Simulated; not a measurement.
Gas-phase electronic energies from the program, PBE0-D4/def2-TZVP geometries. CCSD(T)/CBS adds triple-zeta CCSD(T) − MP2 to the extrapolated MP2 energy (def2 sets, frozen cores). Functionals use def2-TZVPP. B3LYP here is the variant with VWN-RPA as its local correlation; programs differ in this. For Ge, Se outer-core shells are correlated without core-valence functions, which leaves a few kJ/mol of doubt a bond. Scalar relativity is left out up to krypton. Each species was taken in one conformer, which may not be the lowest.

Consider the ligand exchange at a Ge–O bond: `CC[O][GeH3]` + H₂Se → `[GeH3][SeH]` + `CCO`.

(1) Is it downhill or uphill in electronic energy at CCSD(T)/CBS, and by how much? (Best estimate.)

(2) What do these levels give: B97M-V, B3LYP-D4, CAM-B3LYP-D4, PBE-QIDH, BLYP, LC-ωPBE, CCSD(T)/def2-SVP, CCSD/def2-TZVPP, CCSD(T)/def2-TZVPP, MP2/def2-QZVPP, SCS-MP2/def2-QZVPP, CCSD/CBS(def2)? (Best estimate.)

Largest T1 diagnostic among the species: 0.011.

Results:

(1) The calculation gave: Downhill: ΔE = -32.4 kJ/mol.

(2) The program gave: B97M-V -24.7, B3LYP-D4 -31.6, CAM-B3LYP-D4 -26.6, PBE-QIDH -37.4, BLYP -32.1, LC-ωPBE -34.5, CCSD(T)/def2-SVP -19.7, CCSD/def2-TZVPP -28.9, CCSD(T)/def2-TZVPP -28.3, MP2/def2-QZVPP -31.9, SCS-MP2/def2-QZVPP -27.7, CCSD/CBS(def2) -33.0 kJ/mol.

At CCSD(T), def2-SVP lies +12.7 kJ/mol from the extrapolated value and def2-TZVPP +4.1 kJ/mol. From r2SCAN to r2SCAN0 (25 % exact exchange), in def2-TZVPP and without D4, ΔE moves by −3.8 kJ/mol.

Wall times of runs on species here (3 to 12 atoms): LC-wPBE/def2-TZVPP single point (3 runs), 0.72 to 2.9 s each; CCSD(T)/def2-SVP single point (4 runs), 0.51 to 9.5 s each; PBE0-D4/def2-TZVP relaxation (4 runs), 3.7 to 21 s each; PBE0-D4/def2-TZVP vibrational analysis (4 runs), 4.5 s to 2.9 min each. They ran on 2 to 4 threads of various AMD EPYC and Arm Neoverse processors (where recorded). Some hosts were shared, and the program was a development build.
